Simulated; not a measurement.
The gradient vanishes at this geometry of W(O)2(OH)2 (point group C2v).

```xyz
7

W      0.1366     0.0004     0.0191
O      1.2151     0.9091    -1.1212
O      0.8669    -0.9029     1.4115
O     -0.6860    -1.3448    -1.0568
H     -0.0840    -2.0119    -1.4518
O     -0.9573     1.3399     0.8273
H     -0.4914     2.0101     1.3720
```
Charge 0, spin multiplicity 3.

A frequency calculation with PBE-D3(BJ)/def2-TZVP with def2 ECPs, unrestricted as run follows. What does it show?

Minimum. Modes (cm⁻¹): 144, 156, 166, 170, 212, 334, 343, 483, 635, 650, 757, 784, 817, 3533, 3544. The finite-difference Hessian keeps the D3 coordination weights fixed. Another start of this set ends 34.67 kJ/mol lower at this level (four-coordinate with largest angles of 136° and 136°; that end against this one: sorted bond angles differing by up to 17°; H–O–W–O torsions 18/82/137° against 63/180°; C2). At this point <S²> = 2.01. Spin–orbit coupling is left out, which matters for heavy atoms. The multiplicity was held at 3; other spin states were not compared, and one may lie lower.
